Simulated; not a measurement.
## Nudged elastic band run: HC₁₉

Input file:

```yaml
crystal:
  lattice:
    - [7.398, 0.0, 0.0]
    - [-3.699, 6.406856, 0.0]
    - [0.0, 0.0, 11.0]
  atoms:
    - { symbol: C, position: [-0.01031796, 0.01179196, 0.08857844] }
    - { symbol: C, position: [0.21353145, 0.11933028, 0.07448782] }
    - { symbol: C, position: [-0.00364619, 0.35297746, 0.11164047] }
    - { symbol: C, position: [0.21742845, 0.44884327, 0.07072463] }
    - { symbol: C, position: [-0.01282648, 0.67909714, 0.08202895] }
    - { symbol: C, position: [0.20702757, 0.78896329, 0.08822919], spin: 0.05 }
    - { symbol: C, position: [0.32386659, 0.00818666, 0.08437238] }
    - { symbol: C, position: [0.54576051, 0.12052203, 0.09331881], spin: 0.06 }
    - { symbol: C, position: [0.32891053, 0.33736996, 0.06353752] }
    - { symbol: C, position: [0.54694767, 0.45274562, 0.07450413] }
    - { symbol: C, position: [0.31328958, 0.66991721, 0.11166758] }
    - { symbol: C, position: [0.54566682, 0.78634943, 0.10584503] }
    - { symbol: C, position: [0.65802556, 0.00824724, 0.10511715] }
    - { symbol: C, position: [0.87992315, 0.12060942, 0.10582865] }
    - { symbol: C, position: [0.65809203, 0.34241597, 0.08438274] }
    - { symbol: C, position: [0.87731459, 0.45925129, 0.08822684], spin: 0.05 }
    - { symbol: C, position: [0.65448191, 0.6765958, 0.08859388] }
    - { symbol: C, position: [0.87594741, 0.79031923, 0.0844125] }
    - { symbol: C, position: [0.18186649, 0.48442414, 0.201791] }
    - { symbol: H, position: [0.24126783, 0.4249573, 0.27271248] }
magnetization:
  spin_polarized: true
basis:
  ecutwfc: 420.0
kpoints:
  mp_grid: { grid: [2, 2, 1] }
hamiltonian:
  xc: pbesol
scf:
  occupations: { method: fermi_dirac, width: 0.02 }
  lower_state_search: "off"
neb:
  images: 7
  f_tol: 0.05
  initial_path: linear
  max_iterations: 64
  optimiser: fire
  final_atoms:
    - { symbol: C, position: [-0.01282648, 0.01243047, 0.08202895] }
    - { symbol: C, position: [0.20702757, 0.12229662, 0.08822919] }
    - { symbol: C, position: [-0.01031796, 0.34512529, 0.08857844] }
    - { symbol: C, position: [0.21353145, 0.45266361, 0.07448782] }
    - { symbol: C, position: [-0.00364619, 0.68631079, 0.11164047] }
    - { symbol: C, position: [0.21742845, 0.7821766, 0.07072463] }
    - { symbol: C, position: [0.31328958, 0.00325054, 0.11166758] }
    - { symbol: C, position: [0.54566682, 0.11968276, 0.10584503] }
    - { symbol: C, position: [0.32386659, 0.34151999, 0.08437238] }
    - { symbol: C, position: [0.54576051, 0.45385536, 0.09331881] }
    - { symbol: C, position: [0.32891053, 0.67070329, 0.06353752] }
    - { symbol: C, position: [0.54694767, 0.78607895, 0.07450413] }
    - { symbol: C, position: [0.65448191, 0.00992913, 0.08859388] }
    - { symbol: C, position: [0.87594741, 0.12365256, 0.0844125] }
    - { symbol: C, position: [0.65802556, 0.34158057, 0.10511715] }
    - { symbol: C, position: [0.87992315, 0.45394275, 0.10582865] }
    - { symbol: C, position: [0.65809203, 0.6757493, 0.08438274] }
    - { symbol: C, position: [0.87731459, 0.79258462, 0.08822684] }
    - { symbol: C, position: [0.18186649, 0.81775747, 0.201791] }
    - { symbol: H, position: [0.24126783, 0.75829063, 0.27271248] }
  order_check: true
```

Command:

```bash
$ dft run input.yaml --threads 2 --pin off --max-ram 5120MiB --backend cpu --events-out ev --progress --plain --runs-dir out
```

Output, in part (warnings, iteration lines):

```
NEB end point (image 0): max|allowed force component| = 8.321e-3 eV/Å (the criterion of neb.relax_end_points is 1.000e-2)
NEB end point (image 8): max|allowed force component| = 8.319e-3 eV/Å (the criterion of neb.relax_end_points is 1.000e-2)
WARN: the starting moments were not kept: the SCF closed with an absolute magnetisation of 4.9e-5 μB, where they sum to 0.16 μB in size (3 sites). That is at most 0.1 of that sum. Measured as dr2_m measures the in/out step, that magnetisation stands 2.6e-10 eV from none, at or under the …
NEB iter   1: max|band force component| = 3.667e0 eV/Å  barrier→ = 3.4546 eV  barrier← = 3.4546 eV  Δτ_max = 0.0640 Å  (234 SCF iters)
NEB iter   2: max|band force component| = 3.099e0 eV/Å  barrier→ = 2.7002 eV  barrier← = 2.7002 eV  Δτ_max = 0.0921 Å  (85 SCF iters)
NEB iter   3: max|band force component| = 2.660e0 eV/Å  barrier→ = 2.4305 eV  barrier← = 2.4305 eV  Δτ_max = 0.0449 Å  (82 SCF iters)
NEB iter   4: max|band force component| = 2.375e0 eV/Å  barrier→ = 2.1114 eV  barrier← = 2.1114 eV  Δτ_max = 0.0104 Å  (85 SCF iters)
NEB iter   5: max|band force component| = 2.296e0 eV/Å  barrier→ = 2.0605 eV  barrier← = 2.0605 eV  Δτ_max = 0.0207 Å  (63 SCF iters)
NEB iter   6: max|band force component| = 2.220e0 eV/Å  barrier→ = 1.9880 eV  barrier← = 1.9880 eV  Δτ_max = 0.0311 Å  (70 SCF iters)
NEB iter   7: max|band force component| = 2.079e0 eV/Å  barrier→ = 1.9137 eV  barrier← = 1.9137 eV  Δτ_max = 0.0407 Å  (70 SCF iters)
[... lines left out ...]
Error: did not converge after 100 iterations: dr2 = 2.32e-5 (threshold 1.00e-7), under the density mixer `msr1`, which `scf.mixing.algorithm: auto` chose by the deck's other keys (type `scf.mixing.algorithm: msr1` to keep it); raise `scf.max_iter`, which need not help a stalled SCF, or adjust the …
```

The run ended unconverged. The band didn't meet its force threshold, so its energies are provisional: the largest band force was still 1.15 eV/Å, and over the last iterations the top moved between 1.56 and 1.72 eV. Limits of this set-up: coarse k mesh, slab without dipole correction.

Final band (atoms are numbered from 1 in the order of the input):

```
image  path coordinate (Å)  energy (eV)  C3–C19 (Å)  C4–C19 (Å)  C11–C19 (Å)
    0                 0.00         0.00        1.57        1.51         1.57
    1                 0.48         0.22        1.63        1.52         1.57
    2                 0.96         0.94        1.90        1.64         1.55
    3                 1.48         1.40        2.23        1.84         1.54
    4                 2.12         0.48        2.70        2.26         1.46
    5                 2.77         1.56        2.81        2.50         1.76
    6                 3.32         0.51        2.88        2.75         2.21
    7                 3.88         0.33        3.12        3.00         2.36
    8                 4.37         0.00        3.29        3.15         2.42
```

Time of the run: 5.7 min on 2 threads of AMD EPYC 9R45 96-Core Processor (Zen 5), on a shared host, peak memory 1.9 GiB.
